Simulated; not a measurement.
Task: All-electron atom: the fermium ion Fm4+ in [Hg] 5f10 6p5.5 7p0.5 (fractional occupations, a model configuration). All-electron calculation, scalar-relativistic Kohn-Sham, BLYP, spin-unpolarised, spherical densities, point nucleus. Program: a radial shooting solver on a logarithmic mesh with Libxc functionals. Some entries of the table are withheld. Estimate them.

orbital,occ.,eigenvalue (eV),<r^2> (bohr^2),<1/r> (bohr^-1)
1s,2,-143057.5,0.0002038,145.0
2s,2,-27683.87,0.003013,34.17
2p,6,-22198.81,0.002844,26.91
3s,2,-7208.035,0.01936,12.46
3p,6,-5716.404,0.02161,10.45
3d,10,-4599.416,0.01814,9.593
4s,2,-1959.738,0.08781,5.455
4p,6,-1475.046,0.1054,4.666
4d,10,-1049.542,0.1139,4.208
4f,14,-619.2147,0.1077,3.869
5s,2,-489.9248,0.3574,2.526
5p,6,-334.3929,0.4627,2.140
5d,10,-188.2823,0.6205,(1)
6s,2,-108.3079,1.650,1.094
6p,5.5,-70.0914,2.505,0.8646
5f,10,-54.4398,1.232,1.289
6d,0,-37.3202,4.873,0.6062
7s,0,-36.0319,(2),0.4741
7p,0.5,-26.8449,12.08,0.3850
6f,0,-17.3435,15.63,0.3307

Result: 
(1) 5d <1/r> (bohr^-1): 1.802
(2) 7s <r^2> (bohr^2): 7.996

Run time: the calculation behind this took 0.21 s on one thread (processor not recorded).
